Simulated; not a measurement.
Species: Po65+. Configuration: [Ar] 4s1 (not the ground configuration). Calculated with a radial shooting solver on a logarithmic mesh with Libxc functionals: scalar-relativistic Kohn-Sham, r2SCAN, spin-polarised, spherical densities, finite nucleus; open shells are filled with parallel spins first (spin-orbit coupling, left out, can overturn this in heavy ions); meta-GGA in the generalised Kohn-Sham scheme; Fermi nuclear charge, rms radius 5.5628 fm.

Unscreened Slater integrals over Kohn-Sham orbitals (eV). They are taken over the spin-up orbitals.

integral,value
"F0(4s,4s)",80.808
"F0(4s,3p)",98.738
"G1(4s,3p)",10.461
"F0(4s,3s)",98.643
"G0(4s,3s)",8.0724
"F0(4s,2p)",113.89
"G1(4s,2p)",6.5129
"F0(3p,3p)",154.38
"F2(3p,3p)",76.946
"F0(3p,3s)",153.88
"G1(3p,3s)",99.971
"F0(3p,2p)",204.54
"F2(3p,2p)",52.825
"G0(3p,2p)",21.313
"G2(3p,2p)",23.578
"F0(3s,3s)",153.76
"F0(3s,2p)",200.86
"G1(3s,2p)",21.209
"F0(2p,2p)",419.91
"F2(2p,2p)",197.97

Run time: the run behind this took 0.11 s of wall time on one thread of Arm Neoverse V1. The host was shared with other jobs.
